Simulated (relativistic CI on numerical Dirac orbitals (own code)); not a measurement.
**Electric-dipole lines of Cm54+**

These numbers are calculated, not measured: Dirac-Coulomb-Breit CI, separate exchange-only KLI orbitals for each configuration, model QED, unscaled Slater integrals (own radial code, finite nucleus).

Configuration list (outside the closed core [Ar] 3d10): 4s2 4p6 4d6, 4s2 4p6 4d5 4f, 4s2 4p5 4d7, 4s2 4p5 4d6 4f, 4s 4p6 4d7, 4s 4p6 4d6 4f, 4s2 4p6 4d5 5s, 4s2 4p6 4d4 4f 5s, 4s2 4p6 4d5 5d, 4s 4p6 4d6 5s, 4s2 4p6 4d5 6s, 4p6 4d8, 4p5 4d9, 4p5 4d8 4f, 4s2 4p6 4d4 5s2, 4s2 4p6 4d3 4f 5s2, 4s2 4p5 4d4 4f 5s2, 4s 4p6 4d4 4f 5s2. Double excitations out of closed p, d and f shells are left out; levels of such configurations are missing from the list, as are those of other unlisted configurations, and high levels can miss mixing partners.

| λ vac (nm) | Lower | Upper | A (s⁻¹) | log gf | S velocity/length |
| --- | --- | --- | --- | --- | --- |
| 2.9271 | 4s2 4p6 4d6 3F_4 [1] | 4s2 4p6 4d5 4f 3D°_3 [179] | 3.00e+12 | 0.43 | 0.81 |
| 2.9438 | 4s2 4p6 4d6 3P_2 [2] | 4s2 4p6 4d5 4f 3P°_1 [182] | 7.52e+12 | 0.47 | 0.79 |
| 2.9483 | 4s2 4p6 4d6 3F_4 [1] | 4s2 4p6 4d5 4f 3F°_4 [171] | 8.11e+12 | 0.98 | 0.82 |
| 2.9544 | 4s2 4p6 4d6 5D_4 [5] | 4s2 4p6 4d5 4f 3F°_3 [347] | 3.79e+12 | 0.54 | 0.79 |
| 2.9550 | 4s2 4p6 4d6 3F_4 [1] | 4s2 4p6 4d5 4f 3D°_3 [168] | 4.72e+12 | 0.64 | 0.75 |
| 2.9611 | 4s2 4p6 4d6 3P_2 [2] | 4s2 4p6 4d5 4f 3D°_3 [179] | 4.29e+12 | 0.60 | 0.84 |
| 2.9646 | 4s2 4p6 4d6 3P_0 [3] | 4s2 4p6 4d5 4f 3D°_1 [200] | 7.05e+12 | 0.44 | 0.80 |
| 2.9648 | 4s2 4p6 4d6 3P_2 [2] | 4s2 4p6 4d5 4f 3D°_2 [177] | 6.44e+12 | 0.63 | 0.79 |
| 2.9740 | 4s2 4p6 4d6 3F_3 [15] | 4s2 4p6 4d5 4f 3G°_4 [393] | 4.21e+12 | 0.70 | 0.86 |
| 2.9744 | 4s2 4p6 4d6 3G_5 [7] | 4s2 4p6 4d5 4f 3G°_5 [357] | 4.23e+12 | 0.79 | 0.81 |
| 2.9767 | 4s2 4p6 4d6 3G_5 [7] | 4s2 4p6 4d5 4f 3H°_6 [353] | 2.61e+12 | 0.65 | 0.90 |
| 2.9771 | 4s2 4p6 4d6 3H_6 [8] | 4s2 4p6 4d5 4f 3H°_6 [353] | 4.12e+12 | 0.85 | 0.81 |
| 2.9799 | 4s2 4p6 4d6 3F_4 [1] | 4s2 4p6 4d5 4f 3G°_5 [160] | 6.25e+12 | 0.96 | 0.85 |
| 2.9913 | 4s2 4p6 4d6 3H_6 [8] | 4s2 4p6 4d5 4f 1K°_7 [345] | 5.59e+12 | 1.05 | 0.92 |
| 2.9920 | 4s2 4p6 4d6 1G_4 [13] | 4s2 4p6 4d5 4f 3G°_5 [385] | 5.19e+12 | 0.88 | 0.86 |
| 2.9953 | 4s2 4p6 4d6 3D_3 [10] | 4s2 4p6 4d5 4f 3F°_4 [366] | 3.16e+12 | 0.58 | 0.85 |
| 2.9978 | 4s2 4p6 4d6 5D_3 [4] | 4s2 4p6 4d5 4f 5F°_4 [325] | 2.06e+12 | 0.40 | 0.84 |
| 3.0093 | 4s2 4p6 4d6 5D_4 [5] | 4s2 4p6 4d5 4f 5F°_5 [316] | 3.65e+12 | 0.74 | 0.85 |
| 3.0272 | 4s2 4p6 4d6 3G_5 [7] | 4s2 4p6 4d5 4f 3H°_6 [329] | 3.23e+12 | 0.76 | 0.87 |
| 3.0275 | 4s2 4p6 4d6 3H_6 [8] | 4s2 4p6 4d5 4f 3H°_6 [329] | 2.16e+12 | 0.59 | 0.75 |

Terms are leading LS components. Brackets give the number of a level in order of energy, since labels repeat. The list gives strong lines, with weight on those to low levels, among the lowest 400 of 8057 levels, so that lines to higher ones, which can be the strongest, are missing. Levels whose partners in the same complex of configurations lie outside the list can be far off, and so can their lines. Rates are taken at the computed energies, electric ones in the length gauge. A velocity-to-length ratio far from 1 marks an uncertain rate.

At this charge energies of transitions that change n are usually good to better than 1 %, and those within a shell (Δn = 0) to a few per cent.

LS names give the leading component of a level, which can be under half, so a name can repeat, a term be missing and a line seem to break the LS rules.

Time and hardware: the run behind this took 11 s on one thread of Intel Xeon Platinum 8375C (Ice Lake). The host was shared with other jobs, which can slow a run.
